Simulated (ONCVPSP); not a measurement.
# Ra ONCV: all-electron and pseudo phase curves

* Element: Ra
* Generator: ONCVPSP 4.0.1
* Type: optimised norm-conserving Vanderbilt (ONCV)
* Functional: LDA (Perdew-Zunger)
* Relativity: scalar-relativistic
* Frozen core: [Xe] 4f14 5d10
* Valence charge: 10
* Reference configuration: 6s2 6p6 7s1.5 7p0.5
* Partial waves: 6s+7s: rc 3.20 bohr, ncon 3, nbas 6, qcut 3.4 1/bohr, 2 projectors; 6p+7p: rc 3.10 bohr, ncon 5, nbas 9, qcut 5 1/bohr, 2 projectors; d scattering state at 0.38 Ha: rc 2.70 bohr, ncon 4, nbas 7, qcut 4.2 1/bohr, 3 projectors, debl 0.8 Ha
* Local potential: polynomial inside 2.60 bohr (lpopt 5, dvloc0 0 Ha)
* Core correction: none

In the d channel the program set the typed energies aside and used 0.050, 0.850, 1.650 Ha.

The phase is arctan(r·R′/R) of the radial function R(r), unwrapped; energies in Ha, scanned from -3 to 5 Ha. A pole is an energy at which the radial function vanishes at the test radius. The pseudo phase is shifted by a multiple of π to meet the all-electron one at the reference energy, and phase errors are pseudo minus all-electron; the curves can meet again beyond the range given. Levels narrower than the energy grid can be missing from the lists of poles. n/a: not evaluated, since a narrow level or a reset projector energy made the automatic matching unsafe.

For each channel, where are the poles, and over which energies does the pseudopotential scatter like the atom?

```json
{"channel": "s", "radius (bohr)": "3.25", "reference energy (Ha)": "-0.14", "poles, all-electron": "-1.28, 1.21, 4.79", "poles, pseudo": "-1.28, 1.12, 2.42", "unbroken range about the reference energy with phases within 0.05 rad": "below 1.4", "phase error 1 Ha above the reference energy (rad)": "-0.008"}
{"channel": "p", "radius (bohr)": "3.15", "reference energy (Ha)": "-0.05", "poles, all-electron": "-0.47, 2.19", "poles, pseudo": "-0.47, 2.17", "unbroken range about the reference energy with phases within 0.05 rad": "below 3.2", "phase error 1 Ha above the reference energy (rad)": "-0.001"}
{"channel": "d", "radius (bohr)": "2.75", "reference energy (Ha)": "0.05", "poles, all-electron": "1.02", "poles, pseudo": "1.02, 4.46", "unbroken range about the reference energy with phases within 0.05 rad": "n/a", "phase error 1 Ha above the reference energy (rad)": "n/a"}
```

Phases in the s channel:

| E (Ha) | all-electron | pseudo |
| --- | --- | --- |
| -2.98 | 1.409 | 1.409 |
| -2.76 | 1.400 | 1.400 |
| -2.54 | 1.388 | 1.388 |
| -2.32 | 1.373 | 1.373 |
| -2.10 | 1.354 | 1.354 |
| -1.88 | 1.326 | 1.326 |
| -1.66 | 1.272 | 1.272 |
| -1.44 | 0.996 | 0.996 |
| -1.22 | -1.682 | -1.682 |
| -1.00 | -1.820 | -1.820 |
| -0.78 | -1.914 | -1.914 |
| -0.56 | -2.051 | -2.051 |
| -0.34 | -2.343 | -2.343 |
| -0.12 | -3.122 | -3.121 |
| 0.10 | -4.022 | -4.023 |
| 0.32 | -4.374 | -4.377 |
| 0.54 | -4.525 | -4.529 |
| 0.76 | -4.610 | -4.616 |
| 0.98 | -4.667 | -4.678 |
| 1.20 | -4.711 | -4.733 |
| 1.42 | -4.751 | -4.798 |
| 1.64 | -4.792 | -4.936 |
| 1.86 | -4.840 | -6.632 |
| 2.08 | -4.910 | -7.703 |
| 2.30 | -5.035 | -7.818 |
| 2.52 | -5.372 | -7.877 |
| 2.74 | -6.578 | -7.926 |
| 2.96 | -7.374 | -7.984 |
| 3.18 | -7.588 | -8.076 |
| 3.40 | -7.681 | -8.289 |
| 3.62 | -7.733 | -9.231 |
| 3.84 | -7.768 | -10.462 |
| 4.06 | -7.794 | -10.732 |
| 4.28 | -7.815 | -10.831 |
| 4.50 | -7.833 | -10.884 |
| 4.72 | -7.849 | -10.918 |
| 4.94 | -7.864 | -10.944 |

Cost: the ONCVPSP run behind this needed 5.1 s on one thread (processor not recorded).
